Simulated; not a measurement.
Start from `CS[SiH2][SiH3]` and change one atom or group to get `CS[SiH2][SiH2]N`.

PBE0-D4/def2-TZVP geometries, multiplicity 1. Each molecule was computed in one conformer, which needn't be the lowest.

| property | `CS[SiH2][SiH3]` |
| --- | --- |
| HOMO–LUMO gap (PBE/def2-TZVPP) / eV | 4.72 |
| HOMO energy (B3LYP/def2-TZVPP) / eV | -6.71 |
| LUMO energy (PBE/def2-TZVPP) / eV | -1.02 |
| size of the dipole moment (ωB97M-V/def2-TZVPP) / D | 1.29 |
| size of the dipole moment (PBE/def2-TZVPP) / D | 1.30 |
| LUMO energy (PBE0/def2-TZVPP) / eV | -0.16 |

Give the same properties after the change, and the shifts. (Best estimate.)

Computed: 
```json
{"property": "HOMO–LUMO gap (PBE/def2-TZVPP) / eV", "`CS[SiH2][SiH2]N`": "4.38", "shift": "-0.34"}
{"property": "HOMO energy (B3LYP/def2-TZVPP) / eV", "`CS[SiH2][SiH2]N`": "-6.57", "shift": "0.14"}
{"property": "LUMO energy (PBE/def2-TZVPP) / eV", "`CS[SiH2][SiH2]N`": "-1.26", "shift": "-0.24"}
{"property": "size of the dipole moment (ωB97M-V/def2-TZVPP) / D", "`CS[SiH2][SiH2]N`": "1.76", "shift": "0.47"}
{"property": "size of the dipole moment (PBE/def2-TZVPP) / D", "`CS[SiH2][SiH2]N`": "1.76", "shift": "0.46"}
{"property": "LUMO energy (PBE0/def2-TZVPP) / eV", "`CS[SiH2][SiH2]N`": "-0.43", "shift": "-0.27"}
```

With PBE0 the HOMO rises by 0.15 eV and the LUMO falls by 0.27 eV, so the gap narrows by about 0.42 eV. PBE moves the HOMO by 0.10 eV and ωB97M-V by 0.24 eV. Dipoles are sizes alone; their direction can turn.

B3LYP here is the variant with VWN-RPA as its local correlation; programs differ in this.

Positive LUMOs are unbound, so they and the gaps depend on the basis.

Wall times of runs on species here (12 to 14 atoms): PBE0-D4/def2-TZVPP single point (2 runs), 2 to 3.6 s each on 2 to 4 threads, plus one NVIDIA H100 GPU for one of the runs; wB97M-V/def2-TZVPP single point (2 runs), 7.5 to 13 s each on 2 to 4 threads, plus one NVIDIA H100 GPU for one of the runs; PBE0-D4/def2-TZVP relaxation (2 runs), 25 to 92 s each on 2 to 4 threads, plus one NVIDIA H100 GPU for one of the runs. They ran on AMD EPYC 7R13 or Arm Neoverse V1. The hosts and some GPUs were shared, and the program was a development build.
